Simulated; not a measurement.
The americium ion Am68+, 27 electrons, occupied as [Ar] 3d9.

All-electron calculation, scalar-relativistic Kohn-Sham, LB94 model potential, spin-polarised, spherical densities, finite nucleus; open shells are filled with parallel spins first (spin-orbit coupling, left out, can overturn this in heavy ions); Fermi nuclear charge, rms radius 5.9048 fm. Program: a radial shooting solver on a logarithmic mesh with Libxc functionals.

Energy parts (eV):
| part | energy |
|---|---|
| kinetic | 861098.18 |
| electron-nucleus | -1655910.83 |
| Hartree | 97516.19 |
(The LB94 potential has no energy functional, so no total or exchange-correlation energy is given.)

Orbitals (lengths in bohr, moments of r in powers of bohr):
orbital  occ.  eigenvalue (eV)      <r>  <1/r>
1s down     1        -130489.6  0.01299  130.1
1s up       1        -130489.4  0.01299  130.1
2s up       1        -28438.96  0.05436  30.79
2s down     1        -28438.40  0.05436  30.80
2p up       3        -24202.69  0.05103  25.29
2p down     3        -24202.26  0.05102  25.29
3s up       1        -10406.72   0.1378  11.57
3s down     1        -10400.33   0.1378  11.57
3p up       3        -9221.698   0.1414  10.05
3p down     3        -9215.536   0.1415  10.05
3d up       5        -8300.444   0.1278  9.302
3d down     4        -8294.128   0.1278  9.302
4s up       0        -5299.443   0.2673  5.818
4s down     0        -5296.909   0.2674  5.815
4p up       0        -4842.533   0.2784  5.238
4p down     0        -4840.168   0.2785  5.236

The highest occupied level is 3d down at -8294.1 eV. The electron density at the nucleus is 8.691e+06 e/bohr^3 (large components only).

Run time: the calculation behind this took 0.18 s (wall time) on one thread (processor not recorded).
